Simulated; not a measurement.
The numbers below are computed, except where a source is named.
Valence configurations of At. Level of theory: Dirac Kohn-Sham, PBE, spin-unpolarised, spherical densities, finite nucleus; open shells fill j = l - 1/2 first; Fermi nuclear charge, rms radius 5.5391 fm (a radial shooting solver on a logarithmic mesh with Libxc functionals). Energies are relative to [Hg] 6p5; eigenvalues in eV.

valence                     E (eV)  e(4f5/2)  e(4f7/2)  e(5d3/2)  e(5d5/2)  e(6p1/2)
[Hg] 6p5                     0.000   -196.97   -190.48   -41.448   -37.538    -8.708
[Xe] 4f14 5d10 6s1.5 6p5.5   6.682   -197.95   -191.46   -42.346   -38.424    -9.148
[Xe] 4f14 5d10 6s1 6p6      13.465   -198.91   -192.42   -43.222   -39.288    -9.573
[Xe] 4f14 5d9 6s2 6p6       33.613   -203.62   -197.12   -46.268   -42.211   -10.109
[Xe] 4f13 5d10 6s2 6p6      194.92   -218.69   -212.02   -48.542   -44.276   -10.204

NIST lists [Hg] 6p5 as the ground configuration; this level of theory agrees among the configurations tried. The energies are those of spherical spin-averaged densities, not of single terms.

Run times: 5 timed runs behind this needed 0.21 to 0.22 s of wall time each (median 0.22 s), on one thread (processor not recorded).
